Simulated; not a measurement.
Valence configurations of Cm II (all share [Rn]). Calculated with a radial shooting solver on a logarithmic mesh with Libxc functionals: scalar-relativistic Kohn-Sham, r2SCAN, spin-polarised, spherical densities, finite nucleus; open shells are filled with parallel spins first (spin-orbit coupling, left out, can overturn this in heavy ions); meta-GGA in the generalised Kohn-Sham scheme; Fermi nuclear charge, rms radius 5.8153 fm. Energies are relative to 5f7 7s2; eigenvalues in eV for spin up.

valence          E (eV)  moment (Bohr magnetons)    e(5f)    e(6d)   e(7p)    e(7s)
5f7 7s2           0.000                        7  -16.633        -       -  -10.781
5f6 7s2 7p1      13.459                        7  -23.823        -  -7.712  -13.189
5f7 7s1 7p1       3.210                        9  -17.915        -  -7.127  -12.109
5f6 6d1 7s2       8.869                        7  -20.679  -10.599       -  -11.628
5f6.5 7s2 7p0.5   6.068                        7  -20.215        -  -6.860  -12.014
5f8 7s1           0.170                        7  -10.882        -       -   -9.656
5f6 6d2 7p1      13.257                        9  -20.380  -10.876  -6.861        -
5f7 6d1 7s1       0.227                        9  -14.971   -8.481       -  -10.602
5f5 6d2 7s2      20.312                        7  -24.721  -12.033       -  -12.361
5f5.5 7s2 7p1.5  22.262                        7  -27.463        -  -8.474  -14.311

NIST lists [Rn] 5f7 7s2 as the ground configuration; this level of theory agrees among the configurations tried. The energies are those of spherical high-spin densities, not of single terms.

Time and hardware: 10 timed runs behind this took 0.39 to 0.45 s of wall time each (median 0.42 s), on one thread (processor not recorded).
